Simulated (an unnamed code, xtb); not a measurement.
One start, two levels: C2H8GaN (intended: SMILES C[N](C)[GaH2]), torsions set: H5-C1-N2-Ga4 = -60 deg, Ga4-N2-C3-H8 = 120 deg, C1-N2-Ga4-H11 = 60 deg.

```xyz
12

C     -1.2052    -0.6439    -0.2048
N      0.1801    -0.2581    -0.4502
C      0.1652     1.1809    -0.7249
Ga     1.2292    -0.6017     1.1725
H     -1.2883    -1.7041     0.0498
H     -1.6023    -0.0419     0.6472
H     -1.8100    -0.4626    -1.1297
H      0.5992     1.4122    -1.6949
H      0.6822     1.6957     0.1147
H     -0.9219     1.4605    -0.7269
H      1.2787    -2.1172     1.7004
H      2.6932     0.0803     1.2471
```
Charge 0, spin multiplicity 1.

With GFN2-xTB as run in xtb the first stationary point (minimum) lies 20.0 kcal/mol below the start; the intended bonds are there; point group C2v.

What does PBE0/def2-TZVP, restricted in the unnamed code give from the same start?

The same connectivity: the first stationary point (minimum) lies 29.7 kcal/mol below the start; the intended bonds are there; point group C2v.
Bond lengths (Å): C1–N2 1.440, C1–H5 1.092, C1–H6 1.100, C1–H7 1.100, N2–C3 1.440, N2–Ga4 1.821, C3–H8 1.100, C3–H9 1.092, C3–H10 1.100, Ga4–H11 1.562, Ga4–H12 1.562; angles (°): N2–C1–H5 110.8, N2–C1–H6 111.6, N2–C1–H7 111.6, H5–C1–H6 107.9, H5–C1–H7 107.9, H6–C1–H7 107.0, C1–N2–C3 112.8, C1–N2–Ga4 123.6, C3–N2–Ga4 123.6, N2–C3–H8 111.6, N2–C3–H9 110.8, N2–C3–H10 111.6, H8–C3–H9 107.9, H8–C3–H10 107.0 (the first ones only).  Bonds are judged by distance (1.2 times the sum of covalent radii, 1.32 for bridging hydrogen, 1.5 where pieces are held stiffly; atoms across a flat four-ring of two O, N, S or halogen bridges, and doubly bridged s-block atoms, are not joined).
